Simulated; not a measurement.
Reactions of BCl2H, SMILES `ClBCl`.

Gas-phase electronic energies from the program, PBE0-D4/def2-TZVP geometries. CBS: MP2 limit from def2 TZ/QZ plus the TZ coupled-cluster correction, frozen cores. Small cases extrapolate CCSD(T) itself. DFT in def2-TZVPP. B3LYP here is the variant with VWN-RPA as its local correlation; programs differ in this. No spin–orbit coupling; open shells (•) take unrestricted orbitals. Spin–orbit coupling would lower the free atoms: a little for B, Cl. def2 core potentials past Kr. Bonds to Ge, In, Sb, Se are less sure, by a few kJ/mol each and by 10 to 20 or more in all where they break to atoms, as the def2 sets lack core-valence functions. Scalar relativity is left out up to krypton. Each species was taken in one conformer, which may not be the lowest. Close contacts that the SMILES don't draw, and that count in the energies: Cl···Al 2.55 Å in `[CH3][Al]([CH3])[O]BCl`.

```csv
reaction,CCSD(T)/CBS(def2) (kJ/mol)
`ClBCl` + H₂Se → `ClB[SeH]` + HCl,10
`ClBCl` → B• + 2 Cl• + H•,1308
`ClBCl` + H₂ → `BCl` + HCl,?
`ClBCl` + `OCC(F)(F)F` → `FC(F)(F)COBCl` + HCl,-46
`ClBCl` + `OC[SiH2][SbH2]` → `Cl[BH][SbH2]` + `OC[SiH2]Cl`,20
`ClBCl` + `[CH3][AlH][O][SiH2][SiH3]` → `[SiH3][SiH2]OBCl` + `[CH3][AlH][Cl]`,-58
`ClBCl` + `[CH3][Al]([CH3])[O]B(O)O` → `[CH3][Al]([CH3])[O]BCl` + `OB(O)Cl`,?
`ClBCl` + `C[BH][GeH3]` → `Cl[B](Cl)[GeH3]` + `BC`,2
`ClBCl` + `[OH][InH][OH]` → `[OH][InH][B](Cl)Cl` + H₂O,?
`ClBCl` → `Cl[B]Cl`• + H•,460
```

Problem. Fill in the missing values. (Best estimate.)

Solution. Computed: `ClBCl` + H₂ → `BCl` + HCl: +70.8 kJ/mol; `ClBCl` + `[CH3][Al]([CH3])[O]B(O)O` → `[CH3][Al]([CH3])[O]BCl` + `OB(O)Cl`: -28.1 kJ/mol; `ClBCl` + `[OH][InH][OH]` → `[OH][InH][B](Cl)Cl` + H₂O: +38.7 kJ/mol.

Largest T1 diagnostic: 0.017, for `[OH][InH][OH]`.

Extrapolated directly: `ClBCl` → B• + 2 Cl• + H•; `ClBCl` + H₂ → `BCl` + HCl; `ClBCl` → `Cl[B]Cl`• + H•.

Wall-clock times of runs on species here (2 to 15 atoms): PBE0-D4/def2-TZVPP single point (24 runs), 0.05 to 10 s each on 2 to 4 threads, plus one NVIDIA H100 GPU for 3 of the runs; PBE0-D4/def2-TZVP vibrational analysis (18 runs), 0.15 s to 4 min each on 2 to 4 threads. They ran on various AMD EPYC, Arm Neoverse and Intel Xeon processors (where recorded). Some hosts and some GPUs were shared, so the times are rough. The program was a development build.
